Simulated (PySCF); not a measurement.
A PySCF script (with the pyscf-properties extension) for the NMR shieldings of SMILES CN1[CH2][GeH2][NH][SiH2]1, C$_{2}$H$_{10}$GeN$_{2}$Si, on a GFN2-xTB geometry:

```python
import basis_set_exchange as bse
import numpy as np
from pyscf import gto, dft
from pyscf.prop import nmr

atoms = """
C     2.130462   -0.331991    0.140080
N     0.736432   -0.060967   -0.065948
C    -0.118257   -1.208148    0.090065
Ge   -1.980847   -0.616283   -0.222894
N    -1.601163    1.146935   -0.140324
Si    0.081676    1.519991   -0.002091
H     2.699307    0.579238   -0.025672
H     2.479543   -1.097745   -0.560962
H     2.330671   -0.689444    1.158893
H    -0.016845   -1.638274    1.100199
H     0.190212   -1.996107   -0.610665
H    -2.977351   -0.995539    0.852527
H    -2.591636   -0.997788   -1.556478
H    -2.264588    1.884501   -0.286020
H     0.305872    2.230719    1.267634
H     0.588914    2.279846   -1.149755
"""
names = dict.fromkeys(["C", "N", "Ge", "Si", "H"], "pcSseg-1")
basis = {el: gto.basis.parse(bse.get_basis(n, elements=[el], fmt="nwchem")) for el, n in names.items()}
mol = gto.M(atom=atoms, basis=basis, charge=0, verbose=0)
mf = dft.RKS(mol, xc="PBE0")
mf.grids.level = 2
mf.grids.alignment = dft.numint.BLKSIZE   # the property module wants whole blocks of grid points
mf.conv_tol = 1e-9
mf.kernel()

calc = nmr.RKS(mf)   # GIAO
C = mf.mo_coeff
Co = C[:, mf.mo_occ > 0]
resp = mf.gen_response(singlet=True, hermi=2)
def vind(x):   # induced exchange potential for any number of trial vectors
    d = np.einsum("pi,xij,qj->xpq", C, 2 * x.reshape(-1, C.shape[1], Co.shape[1]), Co, optimize=True)
    return np.einsum("xpq,pi,qj->xij", resp(d - d.transpose(0, 2, 1)), C, Co, optimize=True).ravel()
mo1, _ = nmr.rhf.solve_mo1(calc, with_cphf=vind)
sigma = calc.kernel(mo1)
for i, s in enumerate(sigma):   # ppm
    print("%2d %-2s %9.2f" % (i, mol.atom_pure_symbol(i), np.trace(s) / 3))
```

Task: Give the expected output.

Result: 
```
 0 C     148.22
 1 N     258.07
 2 C     148.11
 3 Ge   1385.44
 4 N     271.61
 5 Si    373.71
 6 H      28.76
 7 H      29.06
 8 H      29.15
 9 H      28.97
10 H      29.00
11 H      26.55
12 H      26.50
13 H      32.68
14 H      26.39
15 H      26.42
```

These numbers come from an equivalent density-fitted implementation of the same equations, which agrees with the script to about 0.01 ppm for H and up to a few tenths of a ppm for heavy atoms, so last digits may differ.

Relativistic effects, spin–orbit coupling among them, are left out; they matter for Ge and for the light atoms bonded to it.

Size and cost of the density-fitted run: 183 basis functions, 32 s wall time on 1 thread of an Arm Neoverse V1, shared host; peak memory 0.97 GiB.
